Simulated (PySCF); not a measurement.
PySCF input (BP86/def2-TZVPD):

```python
from pyscf import gto, scf, dft

mol = gto.M(
    atom='''
    N    -0.02699966    0.15274597   -1.17841921
    N     0.06098592   -0.33245251   -0.09505232
    O    -0.02973799    0.15724322    1.11428760
    ''',
    basis='def2-tzvpd',
    charge=-1,
    spin=1,
    verbose=4,
)

mf = dft.UKS(mol, xc='bp86').density_fit(auxbasis='def2-universal-jkfit')
mf.grids.level = 3
mf.conv_tol = 1e-9
mf.max_cycle = 100
mf.max_memory = 1500
mf.kernel()
if not mf.converged:
    mf = mf.newton()
    mf.kernel(mf.make_rdm1())
for _ in range(2):
    mo, _, stable, _ = mf.stability(return_status=True)
    if stable:
        break
    mf.kernel(mf.make_rdm1(mo, mf.mo_occ))
mf.analyze()
```

Output:

```
PySCF version 2.14.0

[INPUT] verbose = 4
[INPUT] num. atoms = 3
[INPUT] num. electrons = 23
[INPUT] charge = -1
[INPUT] spin (= nelec alpha-beta = 2S) = 1
[INPUT] symmetry False subgroup None
[INPUT] Mole.unit = angstrom
[INPUT] Symbol           X                Y                Z      unit          X                Y                Z       unit  Magmom
[INPUT]  1 N     -0.026999660000   0.152745970000  -1.178419210000 AA   -0.051021962856   0.288648049931  -2.226889566826 Bohr   0.0
[INPUT]  2 N      0.060985920000  -0.332452510000  -0.095052320000 AA    0.115246686255  -0.628244193324  -0.179622852305 Bohr   0.0
[INPUT]  3 O     -0.029737990000   0.157243220000   1.114287600000 AA   -0.056196656595   0.297146620745   2.105698387999 Bohr   0.0

nuclear repulsion = 57.367281706779
number of shells = 40
number of NR pGTOs = 159
number of NR cGTOs = 114
basis = def2-tzvpd
ecp = {}

******** <class 'pyscf.df.df_jk.DFUKS'> ********
method = DFUKS
initial guess = minao
damping factor = 0
level_shift factor = 0
DIIS = <class 'pyscf.scf.diis.CDIIS'>
diis_start_cycle = 1
diis_space = 8
diis_damp = 0
SCF conv_tol = 1e-09
SCF conv_tol_grad = None
SCF max_cycles = 100
direct_scf = False
number electrons alpha = 12  beta = 11
XC library pyscf.dft.libxc version 7.1.2
    S. Lehtola, C. Steigemann, M. J. T. Oliveira, and M. A. L. Marques,  SoftwareX 7, 1–5 (2018)
XC functionals = bp86
    A. D. Becke,  Phys. Rev. A 38, 3098 (1988)
    J. P. Perdew,  Phys. Rev. B 33, 8822 (1986)
    J. P. Perdew,  Phys. Rev. B 34, 7406–7406 (1986)
radial grids:
    Treutler-Ahlrichs [JCP 102, 346 (1995); DOI:10.1063/1.469408] (M4) radial grids

becke partition: Becke, JCP 88, 2547 (1988); DOI:10.1063/1.454033
pruning grids: <function nwchem_prune>
grids dens level: 3
symmetrized grids: False
atomic radii adjust function: <function treutler_atomic_radii_adjust>
small_rho_cutoff = 0
Set gradient conv threshold to 3.16228e-05
tot grids = 41888
init E= -185.028835681144
  alpha nocc = 12  HOMO = -0.168725024022358  LUMO = -0.0674083928731335
  beta  nocc = 11  HOMO = -0.307018220668684  LUMO = -0.168725024022365

WARN: HOMO -0.168725024022358 >= LUMO -0.168725024022365

cycle= 1 E= -184.607367673565  delta_E= 0.421  |g|= 0.622  |ddm|= 1.27
  alpha nocc = 12  HOMO = 0.205383447516667  LUMO = 0.230881793306714
[...]
  beta  nocc = 11  HOMO = 0.0224278139928608  LUMO = 0.123569493021868
  HOMO = 0.0812286350152  LUMO = 0.123569493022  gap/eV = 1.15215
Extra cycle  E= -184.760389408942  delta_E= 6.16e-11  |g|= 1.29e-05  |ddm|= 1.91e-05
converged SCF energy = -184.760389408942  <S^2> = 0.75244344  2S+1 = 2.0024419
uhf_internal: lowest eigs of H = [0.18963144 0.19228146 0.21491223]
<class 'pyscf.df.df_jk.DFUKS'> wavefunction is stable in the internal stability analysis
**** SCF Summaries ****
Total Energy =                        -184.760389408941705
Nuclear Repulsion Energy =              57.367281706778975
One-electron Energy =                 -371.563312551865010
Two-electron Energy =                  129.435641436144323
Two-electron Coulomb Energy =          151.950134337128929
DFT Exchange-Correlation Energy =      -22.514492900984600
HOMO-LUMO gap [eV] =                     1.152153431637444
**** MO energy ****
                             alpha | beta                alpha | beta
MO #1   energy= -18.5383759261889  | -18.5334637632363  occ= 1 | 1
MO #2   energy= -13.878267512747   | -13.8734309590651  occ= 1 | 1
MO #3   energy= -13.7817932325392  | -13.7727277847868  occ= 1 | 1
MO #4   energy= -0.783924811303223 | -0.772798164901232 occ= 1 | 1
MO #5   energy= -0.630062584295509 | -0.616053708854196 occ= 1 | 1
MO #6   energy= -0.265907706974993 | -0.24904564539402  occ= 1 | 1
MO #7   energy= -0.181199517593021 | -0.169205872964222 occ= 1 | 1
MO #8   energy= -0.175994870099738 | -0.157906061492898 occ= 1 | 1
MO #9   energy= -0.144342861279986 | -0.128704466029832 occ= 1 | 1
MO #10  energy= -0.00592735111577397 | -3.66245138668957e-06 occ= 1 | 1
MO #11  energy= 0.00521990724674304 | 0.0224278139928608 occ= 1 | 1
MO #12  energy= 0.0812286350152007 | 0.123569493021868  occ= 1 | 0
MO #13  energy= 0.183478527373475  | 0.193033450753647  occ= 0 | 0
MO #14  energy= 0.198043542500169  | 0.203313824309527  occ= 0 | 0
MO #15  energy= 0.223300298067678  | 0.22773024859831   occ= 0 | 0
MO #16  energy= 0.230780114868555  | 0.235570255440005  occ= 0 | 0
MO #17  energy= 0.232216026973638  | 0.237510410772394  occ= 0 | 0
MO #18  energy= 0.272508747200574  | 0.277635287393718  occ= 0 | 0
MO #19  energy= 0.315883096549789  | 0.321295539641277  occ= 0 | 0
MO #20  energy= 0.387695201345061  | 0.400644307685084  occ= 0 | 0
MO #21  energy= 0.441891954215581  | 0.448982826013884  occ= 0 | 0
MO #22  energy= 0.443694443332182  | 0.450180312232609  occ= 0 | 0
MO #23  energy= 0.451504741879438  | 0.455973275718498  occ= 0 | 0
MO #24  energy= 0.462527906437087  | 0.472864159695035  occ= 0 | 0
MO #25  energy= 0.483516333505497  | 0.49532388734005   occ= 0 | 0
MO #26  energy= 0.533410013109595  | 0.538052726301315  occ= 0 | 0
MO #27  energy= 0.540252206603901  | 0.54929861496851   occ= 0 | 0
MO #28  energy= 0.550337362818778  | 0.561178668998617  occ= 0 | 0
MO #29  energy= 0.563823850009639  | 0.567427676706037  occ= 0 | 0
MO #30  energy= 0.577554612552113  | 0.587903736742932  occ= 0 | 0
MO #31  energy= 0.612347663966817  | 0.618478331644797  occ= 0 | 0
MO #32  energy= 0.634451565403777  | 0.643178673218105  occ= 0 | 0
MO #33  energy= 0.648201278722382  | 0.655749833945041  occ= 0 | 0
MO #34  energy= 0.65283135854044   | 0.661875785865044  occ= 0 | 0
MO #35  energy= 0.673947613326012  | 0.682702677752984  occ= 0 | 0
MO #36  energy= 0.692492825786125  | 0.703013420433063  occ= 0 | 0
MO #37  energy= 0.700678748956322  | 0.714621149697581  occ= 0 | 0
MO #38  energy= 0.731623158451786  | 0.735068048030701  occ= 0 | 0
MO #39  energy= 0.771294722334547  | 0.784873198637797  occ= 0 | 0
MO #40  energy= 0.828526507492754  | 0.838719500542965  occ= 0 | 0
MO #41  energy= 0.926152176817989  | 0.940324184575069  occ= 0 | 0
MO #42  energy= 0.935594730472408  | 0.942173127899091  occ= 0 | 0
MO #43  energy= 0.975201251557652  | 0.988060821099914  occ= 0 | 0
MO #44  energy= 1.06815710895347   | 1.07485868635838   occ= 0 | 0
MO #45  energy= 1.07735165992267   | 1.08067606097261   occ= 0 | 0
MO #46  energy= 1.11890037407784   | 1.1282134156552    occ= 0 | 0
MO #47  energy= 1.1848258856666    | 1.19440546623173   occ= 0 | 0
MO #48  energy= 1.29375872733835   | 1.30724526443887   occ= 0 | 0
MO #49  energy= 1.3141396514931    | 1.32580602988086   occ= 0 | 0
MO #50  energy= 1.38912050079322   | 1.39423119312366   occ= 0 | 0
MO #51  energy= 1.39046309575793   | 1.39859715609033   occ= 0 | 0
MO #52  energy= 1.49635087470298   | 1.51954146689292   occ= 0 | 0
MO #53  energy= 1.58662004773717   | 1.60410930333467   occ= 0 | 0
MO #54  energy= 1.66358889808364   | 1.67541993292445   occ= 0 | 0
MO #55  energy= 1.68950324596266   | 1.70229317812389   occ= 0 | 0
MO #56  energy= 1.7550425298932    | 1.76087067132594   occ= 0 | 0
MO #57  energy= 1.89561842113579   | 1.90428440501179   occ= 0 | 0
MO #58  energy= 1.97429907310862   | 1.98041424073826   occ= 0 | 0
MO #59  energy= 2.00292031649409   | 2.01875465360034   occ= 0 | 0
MO #60  energy= 2.07293580112593   | 2.08630879827759   occ= 0 | 0
MO #61  energy= 2.12480816862848   | 2.13271736117999   occ= 0 | 0
MO #62  energy= 2.30592872303913   | 2.32556258295258   occ= 0 | 0
MO #63  energy= 2.31739402983498   | 2.33544779714889   occ= 0 | 0
MO #64  energy= 2.33389745471985   | 2.34621077620466   occ= 0 | 0
MO #65  energy= 2.38684915179803   | 2.40526483570956   occ= 0 | 0
MO #66  energy= 2.54899286139759   | 2.5699189396598    occ= 0 | 0
MO #67  energy= 2.68665524948767   | 2.69465950505288   occ= 0 | 0
MO #68  energy= 2.71567015975123   | 2.74469601634752   occ= 0 | 0
MO #69  energy= 2.80200379541024   | 2.81312233803299   occ= 0 | 0
MO #70  energy= 2.9317073026502    | 2.94029318884937   occ= 0 | 0
MO #71  energy= 3.09100611860984   | 3.09536229599417   occ= 0 | 0
MO #72  energy= 3.24247654397728   | 3.2547207959154    occ= 0 | 0
MO #73  energy= 3.33879651508747   | 3.34991176818704   occ= 0 | 0
MO #74  energy= 3.40888614836715   | 3.41695590953418   occ= 0 | 0
MO #75  energy= 3.6955315783753    | 3.71095186289499   occ= 0 | 0
MO #76  energy= 3.73867195717164   | 3.75328772643822   occ= 0 | 0
MO #77  energy= 3.81383520485711   | 3.82693254825697   occ= 0 | 0
MO #78  energy= 3.85442435642482   | 3.87292182080586   occ= 0 | 0
MO #79  energy= 3.96199519373781   | 3.98122207638519   occ= 0 | 0
MO #80  energy= 4.01753424469895   | 4.03408068502438   occ= 0 | 0
MO #81  energy= 4.14527961236307   | 4.17287569912983   occ= 0 | 0
MO #82  energy= 4.22521423825134   | 4.24308929605658   occ= 0 | 0
MO #83  energy= 4.25729060871291   | 4.27312157719409   occ= 0 | 0
MO #84  energy= 4.58376476569047   | 4.61117771301967   occ= 0 | 0
MO #85  energy= 4.62545793453956   | 4.64615196274424   occ= 0 | 0
MO #86  energy= 4.69783391935025   | 4.71757750771345   occ= 0 | 0
MO #87  energy= 4.69930492463288   | 4.72324168788321   occ= 0 | 0
MO #88  energy= 4.73808321167646   | 4.76102457024014   occ= 0 | 0
MO #89  energy= 4.81752137874236   | 4.8480384291506    occ= 0 | 0
MO #90  energy= 4.87322773446593   | 4.90463969551451   occ= 0 | 0
MO #91  energy= 4.91119352863093   | 4.92431847551626   occ= 0 | 0
MO #92  energy= 4.95158952338318   | 4.96818769622053   occ= 0 | 0
MO #93  energy= 5.06234274398948   | 5.07527345562175   occ= 0 | 0
MO #94  energy= 5.12622912907116   | 5.15637991881969   occ= 0 | 0
MO #95  energy= 5.23021494348961   | 5.24416242816992   occ= 0 | 0
MO #96  energy= 5.28437008526619   | 5.2904067045135    occ= 0 | 0
MO #97  energy= 5.29428798962474   | 5.30185698373522   occ= 0 | 0
MO #98  energy= 5.49381480364722   | 5.50101009791343   occ= 0 | 0
MO #99  energy= 5.49879955663621   | 5.51073837550504   occ= 0 | 0
MO #100 energy= 5.75175908462052   | 5.76666973640233   occ= 0 | 0
MO #101 energy= 6.10855248898687   | 6.11706963402136   occ= 0 | 0
MO #102 energy= 6.11126157668209   | 6.12948460989134   occ= 0 | 0
MO #103 energy= 6.39633719798019   | 6.41053891745916   occ= 0 | 0
MO #104 energy= 6.47930701216711   | 6.49355936744064   occ= 0 | 0
[...]
```
